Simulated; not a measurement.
Question: The astatine ion At3+, configuration [Xe] 4f14 5d9.75 6s2 6p2 6d0.25 (fractional occupations, a model configuration). All-electron calculation, scalar-relativistic Kohn-Sham, PBE, spin-polarised, spherical densities, point nucleus; open shells are filled with parallel spins first (spin-orbit coupling, left out, can overturn this in heavy ions). Program: a radial shooting solver on a logarithmic mesh with Libxc functionals. Some entries of the table are withheld. Estimate them.

orbital  occ.  eigenvalue (eV)  <r> (bohr)  <r^2> (bohr^2)
1s up       1        -95978.11     0.01528       0.0003248
1s down     1        -95978.06     0.01528       0.0003248
2s up       1        -17426.65     0.06427        0.004905
2s down     1        -17426.59     0.06427        0.004905
2p up       3        -14820.62     0.05883        0.004237
2p down     3        -14820.55     0.05883        0.004237
3s up       1        -4276.828      0.1658         0.03148
3s down     1        -4276.782      0.1658         0.03148
3p up       3        -3537.772      0.1685         0.03294
3p down     3        -3537.720      0.1685         0.03294
3d up       5        -2820.006      0.1528         0.02731
3d down     5        -2819.946      0.1528         0.02731
4s up       1        -1032.502      0.3632          0.1488
4s down     1        -1032.416      0.3632          0.1488
4p up       3        -790.5508      0.3884          0.1713
4p down     3        -790.4638      0.3884          0.1713
4d up       5        -521.6160      0.4064          0.1903
4d down     5        -521.5166      0.4063          0.1903
4f up       7        -227.4100      0.4176          0.2070
4f down     7        -227.2958      0.4175          0.2069
5s up       1        -219.2293      0.7878          0.6943
5s down     1        -218.8909      0.7876          0.6939
5p up       3        -149.3935      0.8934          0.8974
5p down     3        -149.0221      0.8926          0.8955
5d up       5         -71.8074       1.111           1.413
5d down  4.75         -71.2283       1.105           1.394
6s up       1         -49.2138       1.838           3.766
6s down     1         -47.4566       1.826           3.724
6p up       2         -34.0446       2.228           5.543
6p down     0         -32.0596       2.233           5.577
6d up    0.25              (1)       3.159           11.21
7s up       0         -18.4002       3.896           16.84
6d down     0              (2)       3.207           11.55
5f up       0         -14.6902       2.636           8.364
7p up       0         -14.0694       4.664           24.13

Answer: 
(1) 6d up eigenvalue (eV): -18.6034
(2) 6d down eigenvalue (eV): -16.8834

Timing: the calculation behind this took 0.5 s of wall time on one thread (processor not recorded).
